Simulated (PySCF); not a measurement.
Screening by computed properties: pick the candidate that meets the target.

Each SMILES stands for a single optimised conformer of the isolated species, non-relativistic unless stated; the electronic structure was computed with PySCF and density fitting.

The conformers computed, where there is a choice (atom-mapped SMILES and torsion angles):
- `[CH3:1][CH2:2][CH2:3][O:4][C:5](=[O:6])[O:7][CH3:8]`: C1–C2–C3–O4 180°, C2–C3–O4–C5 180°, C3–O4–C5–O6 0°, O4–C5–O7–C8 180°
- `[CH3:1][S:2][Si@H:3]1[SiH2:4][Si@H:5]([CH3:6])[SiH2:7]1`: C1–S2–Si3–Si4 67°
- `[CH3:1][CH2:2][c:3]1[cH:4][c:5]([CH2:6][F:7])[c:8]2[c:9]([cH:10]1)[CH2:11]2`: C1–C2–C3–C4 -91°, C4–C5–C6–F7 1°

Task: Wanted: HOMO energy below -8 eV (PBE0/pcSseg-1) and dipole moment below 1.6 D (PBE0/pcSseg-1), at GFN2-xTB geometries. Which candidate meets both?
A. `CCCOC(=O)OC`
B. `CC(F)(F)F`
C. `CS[Si@H]1[SiH2][Si@H](C)[SiH2]1`
D. `CCc1cc(CF)c2c(c1)C2`

Result: A. Computed values:
```
                        species  HOMO energy  dipole moment
                      CC(F)(F)F    -10.96 eV         2.36 D
                    CCCOC(=O)OC     -8.34 eV         0.53 D
            CCc1cc(CF)c2c(c1)C2     -6.69 eV         1.41 D
CS[Si@H]1[SiH2][Si@H](C)[SiH2]1     -6.56 eV         1.76 D
```

Time and hardware: 4 timed runs behind this (PBE0/pcSseg-1 NMR shielding; inputs of 8 to 22 atoms) took 8.2 to 79 s of wall time each, on one thread of Arm Neoverse N1 or Arm Neoverse V1 (where recorded). Some hosts were shared with other jobs, which can slow a run.
